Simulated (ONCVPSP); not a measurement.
# LDA (Perdew-Wang 92) ONCV dataset for iodine, scalar-relativistic all-electron reference.

```
Element                 : I (Z = 53)
Generator               : ONCVPSP 4.0.1
Type                    : optimised norm-conserving Vanderbilt (ONCV)
Functional              : LDA (Perdew-Wang 92)
Relativity              : scalar-relativistic
Frozen core             : [Kr] 4d10
Valence charge          : 7
Reference configuration : 5s1.5 5p5.5
Partial waves           : 5s: rc 1.40 bohr, ncon 4, nbas 9, qcut 5.2 1/bohr, 3 projectors, debl 2.3 Ha; 5p: rc 1.60 bohr, ncon 5, nbas 9, qcut 5.6 1/bohr, 1 projector; d scattering state at 0.08 Ha: rc 1.35 bohr, ncon 4, nbas 7, qcut 8.3 1/bohr, 2 projectors, debl 1.4 Ha
Local potential         : polynomial inside 0.95 bohr (lpopt 5, dvloc0 0 Ha)
Core correction         : none
```

**Question.** Does the generator finish with these settings?

**Answer.** No. ONCVPSP 4.0.1 stopped with "optimize: ERROR ps0norm > uunorm, code will stop": the continuity conditions at rc already need more norm inside rc than the all-electron wave has, so norm conservation cannot be met. It happened in the s channel.

Time and hardware: the ONCVPSP run behind this lasted 0.44 s of wall time on one thread (processor not recorded).
